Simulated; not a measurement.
A nudged elastic band was laid between two geometries of Cl2H2OSi (6 atoms, charge 0, multiplicity 1).

All numbers below come from RKS PBE0-D4/def2-SVP.

```yaml
movable_images: 5
climbing_image: yes
spring: 5.0 eV/Å²
optimiser: quadratic models (default)
start_path: through a guess of the saddle point
force_threshold: 0.03 eV/Å
iteration_limit: 60
end_points: relaxed
```

First end point:

```xyz
6
Properties=species:S:1:pos:R:3
Si 0.028 -0.054 0.313
H 0.000 -0.090 1.785
Cl 1.962 0.152 -0.351
O -0.898 1.213 -0.165
H -1.014 1.371 -1.107
Cl -0.694 -1.819 -0.456
```

Last end point:

```xyz
6
Properties=species:S:1:pos:R:3
Si -1.149 -0.315 0.390
H 1.816 0.452 1.889
Cl 1.970 -0.111 0.741
O -1.264 1.152 -0.378
H -1.142 1.188 -1.336
Cl -0.848 -1.594 -1.286
```

Q: Which bonds break or form, and what moves?

A: Bonds broken: Si1–H2, Si1–Cl3. Bonds formed: H2–Cl3. Cl2H2OSi becomes ClH + ClHOSi.

Q: Give the energies along the band, and the barrier.

A: It converged. The highest image is number 3 of 0 to 6, 2.93 eV above the first end and 0.59 eV above the last; the last end lies 2.33 eV above the first. Neighbouring images differ by up to 1.5 eV, so the band resolves the path poorly. A vibrational analysis at the climbing image gives one clearly imaginary mode, 915i cm⁻¹: a first-order saddle point. The orbitals stay closed-shell, which can raise the energy where a bond breaks towards radicals; this wasn't checked here.

| image | path coordinate (Å) | energy (eV) | Si1–H2 (Å) | Si1–Cl3 (Å) | H2–Cl3 (Å) |
| --- | --- | --- | --- | --- | --- |
| 0 | 0.00 | 0.00 | 1.47 | 2.06 | 2.91 |
| 1 | 0.50 | 0.27 | 1.46 | 2.07 | 2.55 |
| 2 | 1.00 | 1.73 | 1.46 | 2.23 | 2.04 |
| 3 | 1.49 | 2.93 | 1.62 | 2.55 | 1.62 |
| 4 | 2.11 | 2.44 | 2.25 | 3.05 | 1.31 |
| 5 | 2.73 | 2.35 | 2.95 | 3.17 | 1.29 |
| 6 | 3.35 | 2.33 | 3.41 | 3.15 | 1.29 |

Q: What is the geometry of the highest image?

A: 
```xyz
6
Properties=species:S:1:pos:R:3
Si -0.468 -0.055 0.519
H 0.897 0.006 1.383
Cl 2.067 0.048 0.270
O -1.000 1.274 -0.283
H -1.198 1.209 -1.226
Cl -0.915 -1.709 -0.643
```

Time of the run: 3.7 min on 1 thread of Arm Neoverse V1, with other jobs on the host, peak memory 0.16 GiB.
